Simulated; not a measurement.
`F[C@@H]1CCO[C@H]1F` + H₂ → `FC1CCCO1` + H–F  (hydrogenolysis of a C–F bond)

Calculated with an electronic-structure code (gas phase, PBE0-D4/def2-TZVP geometries, no zero-point term in ΔE). CCSD(T)/CBS is the MP2 limit (def2-TZVPP, def2-QZVPP) plus CCSD(T) − MP2 in def2-TZVPP, frozen cores. This one scheme is used for every species. DFT in def2-TZVPP.

```csv
level,ΔE (kcal/mol)
r2SCAN-D4,-20.1
MP2/CBS(def2),-25.6
```

Question: What does CCSD(T)/CBS give? (An estimate is asked.)

Answer: Computed: -23.9 kcal/mol. The listed levels differ from it by 3.8, -1.7 kcal/mol.

Largest T1 diagnostic among the species: 0.012.

From PBE to PBE0 (25 % exact exchange), in def2-TZVPP and without D4, ΔE moves by −1.7 kcal/mol.

CCSD(T)/CBS has its own doubt, a few kJ/mol and more with outer-core shells, so smaller differences from it don't rank the levels.

Wall times of runs on species here: CCSD(T)/def2-TZVPP single point (4 runs), 0.1 s to 6.5 min each. They ran on 2 to 4 threads of AMD EPYC 9R45 or Arm Neoverse V1 (where recorded). Some shared hosts; development build.
